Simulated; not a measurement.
`O=CSB[SiH3]` + `[SiH3]C#CS` → `[SiH3]C#CS[SiH3]` + `BSC=O`  (cleavage of the Si–B bond)

Program: an electronic-structure code. Geometries: PBE0-D4/def2-TZVP. ΔE: electronic, gas phase. CCSD(T)/CBS is the MP2 limit (def2-TZVPP, def2-QZVPP) plus CCSD(T) − MP2 in def2-TZVPP, frozen cores. Functionals use def2-TZVPP. B3LYP here is the variant with VWN-RPA as its local correlation; programs differ in this. Each species was taken in one conformer, which may not be the lowest.

```tsv
level	ΔE (kJ/mol)	difference from CCSD(T)/CBS
PBE-D4	-68.9	9.8
r2SCAN-D4	-76.1	2.6
PBE0-D4	-73.0	5.7
B3LYP-D4	-77.2	1.5
ωB97X-V	-76.4	2.3
ωB97M-V	-79.9	-1.2
B2PLYP	-80.6	-1.9
PBE	-68.1	10.6
r2SCAN	-75.9	2.8
PBE0	-72.4	6.3
B3LYP	-75.9	2.8
HF/def2-TZVPP	-87.2	-8.5
MP2/def2-TZVPP	-88.4	-9.7
SCS-MP2/def2-TZVPP	-86.2	-7.5
CCSD/def2-TZVPP	-76.8	1.9
CCSD(T)/def2-TZVPP	-76.6	2.1
HF/def2-QZVPP	-87.6	-8.9
MP2/def2-QZVPP	-89.7	-11.0
SCS-MP2/def2-QZVPP	-87.5	-8.8
HF/CBS(def2)	-87.6	-8.9
MP2/CBS(def2)	-90.5	-11.8
CCSD/CBS(def2)	-78.9	-0.2
CCSD(T)/CBS	-78.7	0
```

Largest T1 diagnostic among the species: 0.018.

From PBE to PBE0 (25 % exact exchange), in def2-TZVPP and without D4, ΔE moves by −4.3 kJ/mol.

CCSD(T)/CBS has its own doubt, a few kJ/mol and more with outer-core shells, so smaller differences from it don't rank the levels.

Wall times of runs on species here (7 to 11 atoms): PBE-D4/def2-TZVPP single point (4 runs), 1.2 to 2.8 s each; PBE0-D4/def2-TZVP vibrational analysis (2 runs), 60 to 78 s each. They ran on 2 to 4 threads of various AMD EPYC and Arm Neoverse processors (where recorded). Some hosts were shared, so the times are rough. The program was a development build.
